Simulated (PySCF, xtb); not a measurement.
In(Et)(OH)2 (C2H7InO2), SMILES [CH2](C)[In]([OH])[OH]. The values are those of a single conformer.

Harmonic wavenumbers (cm⁻¹) from GFN2-xTB in xtb at its own minimum, in rising order: 20, 62, 85, 126, 208, 229, 251, 330, 375, 424, 444, 607, 644, 674, 913, 969, 1068, 1150, 1202, 1396, 1430, 1478, 1479, 2978, 2982, 2992, 2996, 3003, 3626, 3680.

Question: What does B3LYP-D3(BJ)/def2-SVP (PySCF) give at its own minimum? (An estimate is asked for; the answer gives what the named calculation found.)

Answer: 16, 63, 111, 142, 234, 236, 264, 329, 468, 582, 597, 643, 762, 809, 946, 967, 1044, 1191, 1243, 1400, 1442, 1472, 1478, 3017, 3057, 3087, 3098, 3118, 3817, 3828. Paired by order, the mean absolute difference is 57 cm⁻¹ and the zero-point energies are 54.1 and 56.4 kcal/mol.
